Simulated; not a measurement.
Species: C2H6O2, charge 0, singlet. C2H6O2 (ethane-1,2-diol, SMILES OCCO).
B3LYP-D3(BJ)/def2-TZVP minimum from the program:
```xyz
10

O      1.3802    -0.5074    -0.0051
C      0.6175     0.6806    -0.2313
C     -0.8125     0.2435    -0.4600
O     -1.3443    -0.4232     0.6721
H      2.2377    -0.2714     0.3603
H      0.6634     1.3415     0.6409
H      0.9881     1.2237    -1.1092
H     -1.4409     1.1169    -0.6409
H     -0.8541    -0.3988    -1.3492
H     -0.7106    -1.1116     0.9094
```
Charge 0, spin multiplicity 1.

Total energies in cc-pVDZ, 26 correlated electrons, 4 frozen orbitals. Radicals and triplets start from unrestricted determinants; spin-orbit coupling is neglected. Cores are frozen in correlated methods. No relativity.

```csv
method,program,energy (Eh),minus CCSDT(Q) (mEh)
HF,unnamed code,-228.95205,717.97
MP2,unnamed code,-229.61238,57.64
CCSD,unnamed code,-229.65078,19.23
CCSD(T),unnamed code,-229.66775,2.27
CCSDT(Q),unnamed code,-229.67002,0.00
```

Rough core times of the program's runs on a shared machine: CCSD(T) under 20 s, CCSDT(Q) 40 min.
